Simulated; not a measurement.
Consider the redistribution: `[F][Ge]([F])([Cl])[SeH]` + `[CH3][GeH]([CH3])[Cl]` → `[CH3][GeH]([Cl])[SeH]` + `[CH3][Ge]([F])([F])[Cl]`.

Calculated with an electronic-structure code (gas phase, PBE0-D4/def2-TZVP geometries, no zero-point term in ΔE). CBS: MP2 limit from def2 TZ/QZ plus the TZ coupled-cluster correction, frozen cores. Functionals use def2-TZVPP. For Ge, Se outer-core shells are correlated without core-valence functions, which leaves a few kJ/mol of doubt a bond. Scalar relativity is left out up to krypton. Each species was taken in one conformer, which may not be the lowest.

| level | ΔE (eV) |
| --- | --- |
| r2SCAN-D4 | -0.25 |
| PBE | -0.24 |
| revPBE | -0.24 |
| PBE0 | -0.26 |
| BHLYP | -0.27 |
| RPA@PBE/def2-TZVPP | -0.23 |
| CCSD/def2-TZVPP | -0.26 |
| SCS-MP2/def2-QZVPP | -0.27 |

Question: What does CCSD(T)/CBS give? (An estimate is asked.)

Answer: Computed: -0.27 eV. The listed levels differ from it by 0.02, 0.03, 0.03, 0.01, 0.00, 0.04, 0.01, 0.00 eV.

Largest T1 diagnostic among the species: 0.011.

Leaving LDA and LC-ωPBE aside and taking each functional with its dispersion term where it has one, the values, not all of them listed here, spread over 0.04 eV, from BHLYP-D4 to revPBE-D4.

CCSD(T)/CBS has its own doubt, a few kJ/mol and more with outer-core shells, so smaller differences from it don't rank the levels.

Wall times of runs on species here (6 to 11 atoms): revPBE-D4/def2-TZVPP single point (4 runs), 1.4 to 2.2 s each; BHLYP-D4/def2-TZVPP single point (4 runs), 2.8 to 7.5 s each; MP2/def2-QZVPP single point (4 runs), 15 to 27 s each; CCSD(T)/def2-TZVPP single point (4 runs), 1.8 to 3.9 min each. They ran on 4 threads of Arm Neoverse V1 or Arm Neoverse V2 (where recorded). Some hosts were shared with other jobs. The program was a development build.
